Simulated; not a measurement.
Reactions of `N=C([SiH3])CN`.

Isolated molecules relaxed with PBE0-D4/def2-TZVP; ΔE leaves out vibrations. CBS: MP2 limit from def2 TZ/QZ plus the TZ coupled-cluster correction, frozen cores. This one scheme is used for every species, atoms too. For atomizations the MP2-based limit and the directly extrapolated one differ by several kJ/mol either way, and by 10 to 25 for some Ge, Se and Sn compounds, so smaller differences from it don't rank the levels. DFT in def2-TZVPP. No spin–orbit coupling; open shells (•) take unrestricted orbitals. Spin–orbit coupling would lower the free atoms: a little for C, Si. Elements past krypton have def2 core potentials. For I, In outer-core shells are correlated without core-valence functions, so the limit isn't a true one: a few kJ/mol of doubt a bond, and 10 to 20 or more in all where bonds break to atoms. Scalar relativity is left out up to krypton. Each species was taken in one conformer, which may not be the lowest.

```tsv
reaction	ωB97M-V (kJ/mol)	CCSD/CBS(def2) (kJ/mol)	HF/CBS(def2) (kJ/mol)
`N=C([SiH3])CN` + `BS` → `BSC(=N)[SiH3]` + CH₃NH₂	11	10	18
`N=C([SiH3])CN` → `C=NCN[SiH3]`	-30	-33	-47
`N=C([SiH3])CN` → 2 C• + 8 H• + 2 N• + Si•	4679	4581	3261
`N=C([SiH3])CN` + `C[N](C)[Zn][OH]` → `C[N](C)[Zn][O][SiH3]` + `N=CCN`	-123	-129	-161
`N=C([SiH3])CN` → `C[SiH](N)C=N`	-152	-153	-150
`N=C([SiH3])CN` + `N[SiH](Cl)Cl` → `[SiH3]N[SiH](Cl)Cl` + `N=CCN`	-69	-72	-86
`N=C([SiH3])CN` + `[OH][In]([SH])[Cl]` → `[SiH3][O][In]([SH])[Cl]` + `N=CCN`	-114	-121	-148
`N=C([SiH3])CN` + HI → `N=C([SiH3])CI` + NH₃	-20	-29	-10
`N=C([SiH3])CN` + H₂ → `CC(=N)[SiH3]` + NH₃	-92	-99	-109
`N=C([SiH3])CN` → `CNC(=N)[SiH3]`	-30	-25	-28
```

Problem. Give the CCSD(T)/CBS values in the same order. (Estimate.)

Solution. The calculation gave: 7, -31, 4654, -123, -152, -69, -116, -33, -95, -27 kJ/mol.

Largest T1 diagnostic: 0.016, for `C[N](C)[Zn][OH]`.

Wall times of runs on species here (2 to 15 atoms): PBE0-D4/def2-TZVPP single point (19 runs), 0.05 to 7 s each on 2 to 4 threads, plus one NVIDIA H100 GPU for one of the runs; PBE0-D4/def2-TZVP vibrational analysis (14 runs), 0.15 s to 3.8 min each on 2 to 4 threads, plus one NVIDIA H100 GPU for one of the runs. They ran on various AMD EPYC, Arm Neoverse and Intel Xeon processors (where recorded). Some hosts and some GPUs were shared, so the times are rough. The program was a development build.
